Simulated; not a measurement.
Computed with an electronic-structure code on PBE0-D4/def2-TZVP structures; ΔE is electronic, products minus reactants. CCSD(T)/CBS adds triple-zeta CCSD(T) − MP2 to the extrapolated MP2 energy (def2 sets, frozen cores). This one scheme is used for every species. One conformer a species, not always the lowest.

`NB1C[SiH2]1` + HCl → `ClB1C[SiH2]1` + NH₃  (ligand exchange at a B–N bond)

`NB1C[SiH2]1`:

Z-matrix (Å, degrees):
```
C
B 1 1.561
Si 1 1.905 2 67.4
H 1 1.090 2 118.6 3 110.7
H 1 1.090 2 118.2 3 -109.9
N 2 1.375 1 139.1 3 -179.5
H 3 1.484 1 116.3 2 -112.2
H 3 1.484 1 116.4 2 111.9
H 6 1.006 2 123.0 1 179.9
H 6 1.008 2 123.0 1 -0.2
```

HCl:

```xyz
2

Cl    0.299   -0.411    0.387
H    -0.299    0.411   -0.387
```

`ClB1C[SiH2]1`:

Z-matrix (Å, degrees):
```
C
B 1 1.512
Si 1 1.958 2 66.1
H 1 1.094 2 116.4 3 84.0
H 1 1.088 2 124.4 3 -129.2
Cl 2 1.726 1 134.9 3 149.4
H 3 1.484 1 122.6 2 -104.4
H 3 1.480 1 108.5 2 122.0
```

NH₃:

Cartesian coordinates in Å:
```
N -0.080 0.052 0.265
H -0.618 0.591 -0.401
H 0.895 0.281 0.115
H -0.197 -0.924 0.021
```

| species | CCSD(T)/CBS(def2) energy (Eh) |
| --- | --- |
| `NB1C[SiH2]1` | -410.22783 |
| HCl | -460.38127 |
| `ClB1C[SiH2]1` | -814.08481 |
| NH₃ | -56.50880 |

Problem. Work out ΔE.

Solution. ΔE = (-814.08481) + (-56.50880) − (-410.22783) − (-460.38127) = 0.01549 Eh = +9.7 kcal/mol.

Largest T1 diagnostic among the species: 0.013.

At CCSD(T), def2-SVP lies +2.7 kcal/mol from the extrapolated value and def2-TZVPP +0.5 kcal/mol. From PBE to PBE0 (25 % exact exchange), in def2-TZVPP and without D4, ΔE moves by +0.7 kcal/mol. Leaving LDA and LC-ωPBE aside and taking each functional with its dispersion term where it has one, the values, not all of them listed here, spread over 3.2 kcal/mol, from B97M-V to CAM-B3LYP-D4. LDA lies +2.4 kcal/mol from PBE without D4.

Wall-clock times of runs on species here (2 to 10 atoms): CCSD(T)/def2-SVP single point (4 runs), 0.1 to 3.7 s each; CAM-B3LYP-D4/def2-TZVPP single point (4 runs), 0.25 to 4.1 s each; LC-wPBE/def2-TZVPP single point (3 runs), 0.75 to 3.4 s each; B97M-V/def2-TZVPP single point (4 runs), 0.7 to 12 s each; PBE0-D4/def2-TZVP relaxation (4 runs), 0.65 to 55 s each; PBE0-D4/def2-TZVP vibrational analysis (4 runs), 1.5 s to 2.5 min each. They ran on 2 threads of various AMD EPYC and Arm Neoverse processors (where recorded). Some hosts were shared, so the times are rough. The program was a development build.
